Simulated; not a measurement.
Results of a calculation; reference values are marked as such.
Th XVII, 74 electrons, occupied as [Xe] 4f14 5d6 (the NIST ground configuration).

Level of theory: scalar-relativistic Kohn-Sham, LDA (Slater exchange, VWN5 correlation), spin-polarised, spherical densities, finite nucleus; open shells are filled with parallel spins first (spin-orbit coupling, left out, can overturn this in heavy ions); Fermi nuclear charge, rms radius 5.7848 fm (a radial shooting solver on a logarithmic mesh with Libxc functionals).

Energy parts (hartree):
| part | energy |
|---|---|
| total | -26339.7092 |
| kinetic | 30670.1590 |
| electron-nucleus | -65610.4470 |
| Hartree | 9029.7511 |
| exchange-correlation | -429.1723 |

Orbitals (lengths in bohr, moments of r in powers of bohr):
orbital,occ.,eigenvalue (hartree),<r>
1s up,1,-4047.132,0.01411
1s down,1,-4047.131,0.01411
2s up,1,-759.5562,0.05927
2s down,1,-759.5240,0.05927
2p up,3,-638.1731,0.05487
2p down,3,-638.1448,0.05487
3s up,1,-198.4274,0.1528
3s down,1,-198.4093,0.1528
3p up,3,-164.5133,0.1565
3p down,3,-164.4943,0.1565
3d up,5,-133.9513,0.1422
3d down,5,-133.9253,0.1422
4s up,1,-57.78202,0.3316
4s down,1,-57.74948,0.3316
4p up,3,-46.66178,0.3560
4p down,3,-46.62887,0.3559
4d up,5,-35.10047,0.3695
4d down,5,-35.06224,0.3693
4f up,7,-22.71890,0.3673
4f down,7,-22.67759,0.3667
5s up,1,-20.60413,0.6824
5s down,1,-20.45742,0.6809
5p up,3,-17.04718,0.7552
5p down,3,-16.88374,0.7541
5d up,5,-13.10824,0.8512
5d down,1,-12.93877,0.8516
6s up,0,-10.10346,1.255
6s down,0,-9.99318,1.263
6p up,0,-8.74285,1.384
6p down,0,-8.65303,1.393

The highest occupied level is 5d down at -352.08 eV. For comparison, the ionisation energy in NIST's Atomic Spectra Database is 362 eV (theoretical). In exact Kohn-Sham theory the highest level is minus the ionisation energy, but local and semilocal functionals leave it too shallow, through self-interaction and a potential that decays too fast; potentials with the right tail come closer. The spin density at the nucleus is -60.76 e/bohr^3 (1s -3.07, 2s -12.28, 3s -0.54, 4s 6.33, 5s -51.20). Spin moment in Bohr magnetons: 4. Summed over all electrons, <r^2> = 15.12 bohr^2, which gives a Langevin (diamagnetic) susceptibility term of -12 x 10^-6 cm^3/mol. The density falls to 0.001 e/bohr^3 at r = 1.94 bohr. The electron density at the nucleus is 5.701e+06 e/bohr^3 (large components only).

Run time: the run behind this took 0.29 s (wall time) on one thread (processor not recorded).
